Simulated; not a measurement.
Compare A (`B/C=C(\O)CN`) with its isomer B (`CB[C@@H]1O[C@@H]1N`).

Isolated molecules relaxed with PBE0-D4/def2-TZVP; ΔE leaves out vibrations. CBS: MP2 limit from def2 TZ/QZ plus the TZ coupled-cluster correction, frozen cores. Functionals use def2-TZVPP. Each species was taken in one conformer, which may not be the lowest. Close contacts that the SMILES don't draw, and that count in the energies: N···B 1.74 Å in `CB[C@@H]1O[C@@H]1N`.

(1) Which isomer does CCSD(T)/CBS put lower? Give the gap. (Estimate.)

(2) Give E(B) − E(A) in kcal/mol with PBE0-D4, CCSD(T)/def2-TZVPP, CCSD(T)/def2-SVP, BLYP-D4, HF/def2-TZVPP, MP2/def2-TZVPP, PBE-D4. (Best estimate.)

(3) Does the order hold for the free energy at 298.15 K (harmonic terms from PBE0-D4)? (An estimate is asked.)

Largest T1 diagnostic: 0.012.

Results:

(1) The program gave: A, by 3.9 kcal/mol.

(2) Computed: PBE0-D4 1.1, CCSD(T)/def2-TZVPP 3.1, CCSD(T)/def2-SVP 1.1, BLYP-D4 10.0, HF/def2-TZVPP 16.0, MP2/def2-TZVPP 1.2, PBE-D4 1.6. None reverses the order clearly.

(3) The program gave: Yes: G(B) − G(A) = +6.8 kcal/mol, for one conformer each. Modes under 60 cm⁻¹, often nearly free rotors, make the harmonic entropy too high.

In def2-TZVPP, CCSD(T) changes the Hartree–Fock value by −12.9 kcal/mol (the triples alone add −0.9 kcal/mol) and MP2 changes it by −14.8 kcal/mol. At CCSD(T), def2-SVP lies −2.8 kcal/mol from the extrapolated value and def2-TZVPP −0.8 kcal/mol.

Wall-clock times of runs on species here (14 atoms): BLYP-D4/def2-TZVPP single point (2 runs), 2.8 s each; PBE0-D4/def2-TZVPP single point (2 runs), 3.6 to 3.9 s each; PBE0-D4/def2-TZVP relaxation (2 runs), 34 to 61 s each; CCSD(T)/def2-TZVPP single point (2 runs), 17 to 18 min each. They ran on 4 threads of Arm Neoverse V2. The hosts were shared, and the program was a development build.
